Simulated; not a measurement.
Species: Te3+. Configuration: [Kr] 4d10 5s2 5p1.

All-electron calculation, scalar-relativistic Kohn-Sham, exchange-only PBE, spin-polarised, spherical densities, finite nucleus; open shells are filled with parallel spins first (spin-orbit coupling, left out, can overturn this in heavy ions); Fermi nuclear charge, rms radius 4.7423 fm. Program: a radial shooting solver on a logarithmic mesh with Libxc functionals.

Energy parts (Ry):
part                    energy
total             -13579.22124
kinetic            14232.12323
electron-nucleus  -32747.82802
Hartree             5280.33100
exchange            -343.84745

Orbitals (lengths in bohr, moments of r in powers of bohr; <r^-3> diverges for s and p1/2; r(90%) holds 90 % of the orbital's charge):
orbital  occ.  eigenvalue (Ry)  r(90%)     <r^2>  <r^-3>   <1/r>
1s up       1        -2326.851  0.0500  0.001048       -   55.57
1s down     1        -2326.848  0.0500  0.001048       -   55.57
2s up       1        -358.6806   0.185   0.01694       -   12.72
2s down     1        -358.6797   0.185   0.01694       -   12.72
2p up       3        -322.2333   0.170   0.01339    5396   12.19
2p down     3        -322.2312   0.170   0.01339    5396   12.19
3s up       1        -73.10817   0.473    0.1186       -   4.544
3s down     1        -73.10579   0.473    0.1186       -   4.544
3p up       3        -61.26031   0.481    0.1190    1021   4.323
3p down     3        -61.25760   0.481    0.1190    1021   4.323
3d up       5        -43.34100   0.467    0.1043   140.6   4.088
3d down     5        -43.33850   0.467    0.1043   140.6   4.088
4s up       1        -14.24119    1.10    0.6603       -   1.823
4s down     1        -14.23502    1.10    0.6600       -   1.823
4p up       3        -10.56787    1.20    0.7679   194.6   1.665
4p down     3        -10.56085    1.20    0.7668   194.7   1.665
4d up       5         -5.21614    1.48     1.098   19.68   1.372
4d down     5         -5.20219    1.47     1.088   19.78   1.376
5s up       1         -3.10127    2.78     4.190       -  0.6719
5s down     1         -3.01731    2.78     4.175       -  0.6758
5p up       1         -2.29841    3.26     5.695   23.85  0.5705
5p down     0         -2.21033    3.28     5.745   23.92  0.5699

The highest occupied level is 5p up at -31.271 eV. Summed over all electrons, <r^2> = 33.02 bohr^2, which gives a Langevin (diamagnetic) susceptibility term of -26.2 x 10^-6 cm^3/mol. For comparison, the ionisation energy in NIST's Atomic Spectra Database is 37.416 eV (measured). In exact Kohn-Sham theory the highest level is minus the ionisation energy, but local and semilocal functionals leave it too shallow, through self-interaction and a potential that decays too fast; potentials with the right tail come closer.

Cost: the calculation behind this took 0.2 s (wall time) on one thread (processor not recorded).
